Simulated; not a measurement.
`C[Si](O)([SiH3])Cl` → `C[SiH3]` + `O[Si]Cl`  (silylene formation by 1,1-elimination)

Calculated with an electronic-structure code (gas phase, PBE0-D4/def2-TZVP geometries, no zero-point term in ΔE). CBS: MP2 limit from def2 TZ/QZ plus the TZ coupled-cluster correction, frozen cores. This one scheme is used for every species. Functionals use def2-TZVPP. B3LYP here is the variant with VWN-RPA as its local correlation; programs differ in this. One conformer a species, not always the lowest.

```json
{"level": "PBE0-D4", "ΔE (kJ/mol)": "153.6"}
{"level": "B3LYP-D4", "ΔE (kJ/mol)": "130.7"}
{"level": "r2SCAN0-D4", "ΔE (kJ/mol)": "159.3"}
{"level": "revPBE", "ΔE (kJ/mol)": "113.0"}
{"level": "MP2/def2-TZVPP", "ΔE (kJ/mol)": "144.1"}
{"level": "SCS-MP2/def2-TZVPP", "ΔE (kJ/mol)": "133.9"}
{"level": "CCSD/def2-TZVPP", "ΔE (kJ/mol)": "133.1"}
{"level": "CCSD/CBS(def2)", "ΔE (kJ/mol)": "138.6"}
```

Problem. What does CCSD(T)/CBS give? (Estimate.)

Solution. Computed: +140.4 kJ/mol. The listed levels differ from it by 13.2, -9.7, 18.9, -27.4, 3.7, -6.5, -7.3, -1.8 kJ/mol.

Largest T1 diagnostic among the species: 0.014.

Leaving LDA and LC-ωPBE aside and taking each functional with its dispersion term where it has one, the values, not all of them listed here, spread over 42.8 kJ/mol, from BLYP-D4 to r2SCAN0-D4. LDA lies +31.5 kJ/mol from PBE without D4. In def2-TZVPP, CCSD(T) changes the Hartree–Fock value by +11.9 kJ/mol (the triples alone add +1.7 kJ/mol) and MP2 changes it by +21.2 kJ/mol. From r2SCAN to r2SCAN0 (25 % exact exchange), in def2-TZVPP and without D4, ΔE moves by +4.9 kJ/mol.

CCSD(T)/CBS has its own doubt, a few kJ/mol and more with outer-core shells, so smaller differences from it don't rank the levels.

Wall-clock times of runs on species here (4 to 12 atoms): LC-wPBE/def2-TZVPP single point, 0.75 s on 4 threads; PBE0-D4/def2-TZVPP single point (3 runs), 0.7 to 4.7 s each on 2 to 4 threads; CCSD(T)/def2-TZVPP single point (3 runs), 3.9 s to 4.4 min each on 2 to 4 threads; PBE0-D4/def2-TZVP vibrational analysis (3 runs), 18 s to 3.6 min each on 2 to 4 threads. They ran on Arm Neoverse V1 or Arm Neoverse V2 (where recorded). Some hosts were shared, and the program was a development build.
